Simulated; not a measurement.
Polarisability of the californium ion Cf4+, [Rn] 5f8, at imaginary frequency. All-electron calculation, scalar-relativistic Kohn-Sham, PBE, spin-polarised, spherical densities, finite nucleus; open shells are filled with parallel spins first (spin-orbit coupling, left out, can overturn this in heavy ions); Fermi nuclear charge, rms radius 5.84 fm (estimated from 0.836 A^(1/3) + 0.57 fm). Program: a radial shooting solver on a logarithmic mesh with Libxc functionals. Response by self-consistent Sternheimer equations with the Hartree and adiabatic LDA kernel, the relativistic mass of each level held fixed and spin-orbit coupling left out.

w (hartree),alpha1(iw) (bohr^3)
0.00266,5.875
0.0143,5.875
0.0360,5.870
0.0697,5.854
0.118,5.816
0.186,5.732
0.280,5.570
0.413,5.283
0.605,4.816
0.892,4.120
1.35,3.188
2.12,2.134
3.59,1.171
6.94,0.4715
17.5,0.1091

Static values: alpha1 = 5.876 bohr^3 (0.8707 angstrom^3; uncoupled 11.79). C6 = 39.83, triple-dipole C9 = 162.6 atomic units. One-pole (London) frequency 4 C6 / (3 alpha1^2) = 1.538 hartree, against 1.716 for minus the highest occupied eigenvalue.

Time and hardware: the calculation behind this needed 2.4 s (wall time) on one thread (processor not recorded).
